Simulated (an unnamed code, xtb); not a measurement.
**Relative energy of two isomers of C3H7BF2O2**

Structure I: `CB(F)OCOCF`, a singlet. Structure II: `OB(O)CCC(F)F`, a singlet. Both are isolated molecules in the gas phase, relaxed with B3LYP-D3(BJ)/def2-SVP; each stands in its lowest conformer found.

Estimate which is lower in electronic energy at CCSD(T)/def2-SVP + ΔMP2/def2-TZVPP, and by roughly how much.

The CCSD(T)/def2-SVP + ΔMP2/def2-TZVPP calculation puts structure II lower, by 13.0 kcal/mol.

How the difference moves with the method:

| level | geometry | E(II) − E(I) (kcal/mol) | departure from the last row (kcal/mol) | job, with rough time for the two |
| --- | --- | --- | --- | --- |
| GFN2-xTB | GFN2-xTB | +0.8 | +13.8 | optimisation |
| HF/STO-3G | GFN2-xTB | +6.9 | +19.9 | single point, 0.42 s |
| r2SCAN-D4/def2-SVP | GFN2-xTB | −11.6 | +1.4 | single point, 3.8 s |
| B3LYP-D3(BJ)/def2-SVP | B3LYP-D3(BJ)/def2-SVP | −10.0 | +3.0 | optimisation, 1.8 min |
| HF/def2-SVP | B3LYP-D3(BJ)/def2-SVP | −8.6 | +4.4 | part of the CCSD(T) run |
| MP2/def2-SVP | B3LYP-D3(BJ)/def2-SVP | −14.3 | −1.3 | part of the CCSD(T) run |
| CCSD(T)/def2-SVP | B3LYP-D3(BJ)/def2-SVP | −12.4 | +0.6 | single point |
| CCSD(T)/def2-SVP + ΔMP2/def2-TZVPP | B3LYP-D3(BJ)/def2-SVP | −13.0 |  | single point, 2.1 min |

As drawn, II has 1 B–O, 2 C–C, 1 C–F, 2 O–H in place of 1 B–F, 3 C–O, 2 C–H.

GFN2-xTB, HF/STO-3G put the two in the other order. The largest departure from CCSD(T)/def2-SVP + ΔMP2/def2-TZVPP is that of HF/STO-3G, 19.9 kcal/mol. The last row adds to CCSD(T) the change of the MP2 difference between the two basis sets, here −0.6 kcal/mol.

With thermal terms from frequencies at re-optimised GFN2-xTB minima (ideal gas, soft modes damped towards free rotors, one conformer each, 298.15 K, 1 atm): the zero-point term adds +0.5 kcal/mol; ΔH is −12.7 and ΔG −12.1 kcal/mol.

The correlated steps freeze 8 core orbitals. Programs: unnamed code, xtb 6.7.1; the last row on 4 threads of Arm Neoverse V1 on a shared host.

Wall times with 15 atoms in the input: unnamed code (10 runs), 0.2 to 59 s each. They ran on 4 threads of Arm Neoverse V1. The times give a sense of scale. The machines were shared with other jobs. The unnamed code was a development build.
